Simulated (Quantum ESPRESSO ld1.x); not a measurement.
The mean radii <r> (bohr) of the occupied orbitals of an atom or ion are listed with their occupations. Method: Dirac Kohn-Sham, LDA (Slater exchange, VWN5 correlation), spin-unpolarised, spherical densities, point nucleus; computed with ld1.x of Quantum ESPRESSO 7.5.

orbital  occ.      <r>
1s1/2       2  0.01432
2s1/2       2  0.05944
2p1/2       2  0.04834
2p3/2       4  0.05816
3s1/2       2   0.1547
3p1/2       2   0.1456
3p3/2       4   0.1633
3d3/2       4   0.1411
3d5/2       6   0.1464
4s1/2       2   0.3377
4p1/2       2   0.3366
4p3/2       4   0.3727
4d3/2       4   0.3712
4d5/2       6   0.3822
4f5/2       6   0.3762
4f7/2       8   0.3817
5s1/2       2   0.7143
5p1/2       2   0.7473
5p3/2       4   0.8282
5d3/2       4   0.9451
5d5/2       6   0.9749
6s1/2       2    1.596
6p1/2       2    1.795
6p3/2       4    2.027
7s1/2       2    3.912

Name the element and its charge. Open shells, if any, fill j = l - 1/2 first.

Answer. Z = 89, actinium, charge +1: Ac+ in [Rn] 7s2. The 1s radius gives Z: for a bare nucleus <r> = (2 gamma + 1)/(2Z) with gamma = sqrt(1 - (Z/c)^2), 0.01416 bohr for Z = 89, and screening makes it slightly larger (0.01432 here). The occupations add up to 88, and the charge is Z minus that.

Timing: the calculation behind this took 0.92 s on one thread (processor not recorded).
